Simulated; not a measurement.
Reaction (substitution at a C–Ge bond): `C#[C][GeH2][Cl]` + CH₃OH → `C#COC` + `[Cl][GeH3]`

Program: an electronic-structure code. Geometries: PBE0-D4/def2-TZVP. ΔE: electronic, gas phase. CCSD(T)/CBS adds triple-zeta CCSD(T) − MP2 to the extrapolated MP2 energy (def2 sets, frozen cores). This one scheme is used for every species. Functionals use def2-TZVPP. B3LYP here is the variant with VWN-RPA as its local correlation; programs differ in this. For Ge outer-core shells are correlated without core-valence functions, which leaves a few kJ/mol of doubt a bond. Scalar relativity is left out up to krypton.

`C#[C][GeH2][Cl]`:

```xyz
7

C     1.896   -0.144    0.732
C     0.757   -0.071    0.347
Ge   -1.039    0.039   -0.233
Cl   -1.028    0.532   -2.326
H     2.906   -0.207    1.067
H    -1.728   -1.318   -0.086
H    -1.764    1.169    0.499
```

CH₃OH:

Z-matrix (Å, degrees):
```
C
O 1 1.409
H 1 1.097 2 112.4
H 1 1.090 2 107.0 3 -118.5
H 1 1.097 2 112.4 3 123.0
H 2 0.959 1 108.5 3 -61.6
```

`C#COC`:

```xyz
8

C    -1.701    1.133   -0.414
C    -0.966    0.186   -0.375
O    -0.195   -0.850   -0.348
C     1.072   -0.637    0.284
H    -2.363    1.962   -0.455
H     1.629    0.139   -0.245
H     1.599   -1.587    0.228
H     0.926   -0.346    1.326
```

`[Cl][GeH3]`:

```xyz
5

Cl   -1.535   -0.815   -0.978
Ge    0.124    0.066    0.079
H     0.986    0.791   -0.959
H     0.888   -1.079    0.751
H    -0.462    1.038    1.108
```

```csv
level,ΔE (kJ/mol)
B3LYP-D4,83.5
r2SCAN0-D4,86.6
BHLYP-D4,88.6
r2SCAN,83.8
r2SCANh,84.9
r2SCAN0,86.1
MP2/def2-SVP,85.3
MP2/CBS(def2),109.1
```

**Question.** What does CCSD(T)/CBS give? (Best estimate.)

**Answer.** The program gave: +103.5 kJ/mol. The listed levels differ from it by -20.0, -16.9, -14.9, -19.7, -18.6, -17.4, -18.2, 5.6 kJ/mol.

Largest T1 diagnostic among the species: 0.012.

Leaving LDA and LC-ωPBE aside and taking each functional with its dispersion term where it has one, the values, not all of them listed here, spread over 16.4 kJ/mol, from PBE-D4 to PBE-QIDH. LDA lies −14.1 kJ/mol from PBE without D4. In def2-TZVPP, CCSD(T) changes the Hartree–Fock value by +12.1 kJ/mol (the triples alone add +0.3 kJ/mol) and MP2 changes it by +17.7 kJ/mol.

CCSD(T)/CBS has its own doubt, a few kJ/mol and more with outer-core shells, so smaller differences from it don't rank the levels.

Wall-clock times of runs on species here (5 to 8 atoms): PBE-D4/def2-TZVPP single point (4 runs), 1 to 5.5 s each; BHLYP-D4/def2-TZVPP single point (4 runs), 1.1 to 5.5 s each; B3LYP-D4/def2-TZVPP single point (4 runs), 1.5 to 3.4 s each; r2SCAN0-D4/def2-TZVPP single point (4 runs), 1.8 to 6 s each; PBE0-D4/def2-TZVP relaxation (4 runs), 4.6 to 30 s each; PBE0-D4/def2-TZVP vibrational analysis (3 runs), 14 to 50 s each. They ran on 2 threads (processor not recorded). The program was a development build.
